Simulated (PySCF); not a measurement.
Species: PtCp(SMe)(PH3), C6H11PPtS (singlet state).
Geometry (PBE0-D3(BJ)/def2-SVP, Å), atoms numbered from 1 in this order:
```
atom  x, y, z in Å
Pt1   -0.232   -0.421   -0.045
C2     1.024    0.436    1.785
C3     1.101   -1.012    1.778
C4    -0.184   -1.526    2.039
C5    -1.082   -0.409    2.071
C6    -0.308    0.805    2.023
H7     1.867    1.110    1.641
H8     2.012   -1.592    1.636
H9    -0.461   -2.576    2.116
H10   -2.153   -0.465    2.264
H11   -0.701    1.818    2.083
S12    1.170   -0.500   -1.918
C13    1.480    1.256   -2.264
H14    0.550    1.804   -2.483
H15    2.129    1.305   -3.152
H16    1.991    1.751   -1.425
P17   -1.735   -0.439   -1.643
H18   -3.114   -0.356   -1.291
H19   -1.792   -1.567   -2.498
H20   -1.698    0.593   -2.616
```

Computed, not measured: TDDFT B3LYP/def2-SVPD, vertical, gas phase, core orbitals frozen in the response, def2 core potentials past Kr (PySCF). Spin–orbit coupling is left out.

Transition dipole moments from the ground state, in atomic units and in the frame of the coordinates above (overall signs are arbitrary), for the states with f of 0.002 or more among the lowest 8:

| state | E (eV) | μx | μy | μz |
| --- | --- | --- | --- | --- |
| S2 | 2.836 | -0.054 | -0.003 | -0.230 |
| S3 | 4.076 | -0.421 | -0.036 | 0.277 |
| S4 | 4.388 | -0.032 | -0.106 | 0.289 |
| S5 | 4.427 | -0.120 | 0.058 | 0.335 |
| S6 | 4.521 | 0.020 | 0.109 | 0.234 |
| S7 | 4.567 | -0.113 | -0.043 | 0.280 |
| S8 | 4.758 | 0.015 | 0.075 | -0.164 |

Work out the oscillator strengths.

f = (2/3) ΔE |μ|² with ΔE in hartree (27.2114 eV).

| state | \|μ\|² (au) | \|μ\| (D) | f |
| --- | --- | --- | --- |
| S2 | 0.056 | 0.60 | 0.004 |
| S3 | 0.255 | 1.28 | 0.025 |
| S4 | 0.096 | 0.79 | 0.010 |
| S5 | 0.130 | 0.92 | 0.014 |
| S6 | 0.067 | 0.66 | 0.007 |
| S7 | 0.093 | 0.78 | 0.010 |
| S8 | 0.033 | 0.46 | 0.004 |

Which bond between heavy atoms lies closest to the direction of the S3 transition dipole?

Pt1–S12, at 21° from it; next C3–C4 at 27°.

What angle do the transition dipoles of S3 and S7 make?

|cos θ| = |μa·μb| / (|μa| |μb|) = 0.82, so θ ≈ 35° (taken between 0 and 90°, since the signs are arbitrary).

Hardware: an Arm Neoverse V1 with one thread, shared host with 32 logical CPUs at a one-minute load of 24. Cost: 2.7 min (with the writing of density and orbital grids), 1.5 GiB resident at most.
